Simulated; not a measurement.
Isomers of C2H5BO, relaxed with PBE0-D4/def2-TZVP; electronic energies, one conformer each and not always the lowest. Functionals use def2-TZVPP; CBS adds triple-zeta CCSD(T) − MP2 to the MP2 limit of def2-TZVPP and def2-QZVPP.

(1) Order them by energy at frozen-core CCSD(T)/CBS, lowest first. (Estimate.)
A. `OB1CC1`
B. `BOC=C`
C. `BCC=O`
D. `CBC=O`
E. `OC1BC1`
F. `BC(=C)O`
G. `BC1CO1`
H. `BC(C)=O`

(2) How do HF/CBS(def2), r2SCAN-D4, B3LYP-D4, PBE-D4 place them (kcal/mol, against `OB1CC1`)? (An estimate is asked.)

## Answers

(1) A (0.0 kcal/mol), B (4.4 kcal/mol), D (25.6 kcal/mol), C (26.9 kcal/mol), H (28.0 kcal/mol), F (31.1 kcal/mol), G (51.5 kcal/mol), E (54.0 kcal/mol).

(2) Computed: 
```tsv
isomer	HF/CBS(def2)	r2SCAN-D4	B3LYP-D4	PBE-D4
`BC1CO1`	49.2	51.8	51.0	50.8
`BC(C)=O`	27.5	27.1	26.1	25.7
`BOC=C`	-2.0	7.2	2.4	7.7
`CBC=O`	19.4	26.5	23.0	25.8
`OC1BC1`	53.2	54.3	53.8	53.2
`BC(=C)O`	27.4	33.0	29.3	32.4
`BCC=O`	19.2	28.1	24.9	27.9
```

B3LYP here is the variant with VWN-RPA as its local correlation; programs differ in this.

Wall-clock times of runs on species here: PBE0-D4/def2-TZVP vibrational analysis (8 runs), 33 s to 6.5 min each. They ran on 2 to 4 threads of various AMD EPYC, Arm Neoverse and Intel Xeon processors (where recorded). Some shared hosts; development build.
